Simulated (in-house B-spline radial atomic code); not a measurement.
# Ionising Pa LXII (Pa61+) with different functionals

Computed with a radial B-spline atomic code at the basis-set limit: scalar-relativistic (spin-free X2C) Hamiltonian, Fermi nucleus of rms radius 5.69952 fm, spin-polarised at highest spin, spherical fractional occupations for the functionals. The ionisation energy is the difference of two self-consistent energies, [Ar] 3d10 4s2 → [Ar] 3d10 4s1, without Breit or QED terms; ε is the level of the shell that loses the electron (its least bound occupied spin orbital). There is no spin-orbit coupling in this Hamiltonian.

```tsv
method	rung	ΔSCF (eV)	-ε(4s) (eV)
LDA PW92	LDA	4386.8	4350.9
BHandHLYP	global hybrid	4382.9	4364.9
B3LYP	global hybrid	4386.0	4357.1
r2SCAN0	global hybrid	?	?
LC-wPBE	range-separated hybrid	4388.6	4357.9
wB97X	range-separated hybrid	?	?
CAM-B3LYP	range-separated hybrid	4386.1	4359.1
```

**Question.** What does wB97X give?

**Answer.** ΔSCF 4377.9 eV, and -ε(4s) = 4359.5 eV.

**Question.** What does r2SCAN0 give?

**Answer.** ΔSCF 4379.6 eV, and -ε(4s) = 4356.3 eV.

**Question.** How do they compare with the NIST value?

**Answer.** NIST lists 4370 eV ± 12 (tabulated theory, ground level to ground level). Errors run from +7.9 to +18.6 eV; all lie within about twice that uncertainty, so the table can't rank the methods.

Timing: 7 timed runs behind this needed 0.22 to 0.82 s of wall time each (median 0.59 s), on one thread (processor not recorded).
